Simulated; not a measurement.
The californium ion Cf57+, configuration [Ar] 3d10 4s2 4p5.5 4d5 5d0.5 (fractional occupations, a model configuration). Calculated with a radial shooting solver on a logarithmic mesh with Libxc functionals: non-relativistic Kohn-Sham, PBE, spin-polarised, spherical densities, point nucleus; open shells are filled with parallel spins first (spin-orbit coupling, left out, can overturn this in heavy ions); relativity is left out, which matters for an element this heavy.

Unscreened Slater integrals over Kohn-Sham orbitals (eV). They are taken over the spin-up orbitals.

| integral | value |
|---|---|
| F0(5d,5d) | 48.358 |
| F2(5d,5d) | 24.962 |
| F4(5d,5d) | 17.388 |
| F0(5d,4d) | 58.256 |
| F2(5d,4d) | 21.118 |
| F4(5d,4d) | 11.510 |
| G0(5d,4d) | 5.1940 |
| G2(5d,4d) | 6.5456 |
| G4(5d,4d) | 5.7503 |
| F0(5d,4p) | 57.493 |
| F2(5d,4p) | 21.387 |
| G1(5d,4p) | 4.5606 |
| G3(5d,4p) | 5.0904 |
| F0(5d,4s) | 57.216 |
| G2(5d,4s) | 4.7117 |
| F0(4d,4d) | 85.124 |
| F2(4d,4d) | 43.431 |
| F4(4d,4d) | 29.681 |
| F0(4d,4p) | 82.906 |
| F2(4d,4p) | 42.244 |
| G1(4d,4p) | 50.460 |
| G3(4d,4p) | 32.888 |
| F0(4d,4s) | 82.096 |
| G2(4d,4s) | 38.081 |
| F0(4p,4p) | 81.198 |
| F2(4p,4p) | 42.294 |
| F0(4p,4s) | 80.459 |
| G1(4p,4s) | 53.815 |
| F0(4s,4s) | 79.807 |

Derived for the open shells (J is the average intra-shell exchange parameter used in DFT+U). 4p: J = F2/5 = 8.459 eV. 4d: Racah B = F2/49 - 5 F4/441 = 0.5498 eV, C = 35 F4/441 = 2.356 eV, C/B = 4.28, F4/F2 = 0.683, J = (F2 + F4)/14 = 5.222 eV. 5d: Racah B = F2/49 - 5 F4/441 = 0.3123 eV, C = 35 F4/441 = 1.380 eV, C/B = 4.42, F4/F2 = 0.697, J = (F2 + F4)/14 = 3.025 eV.

Cost: the calculation behind this took 0.19 s (wall time) on one thread (processor not recorded).
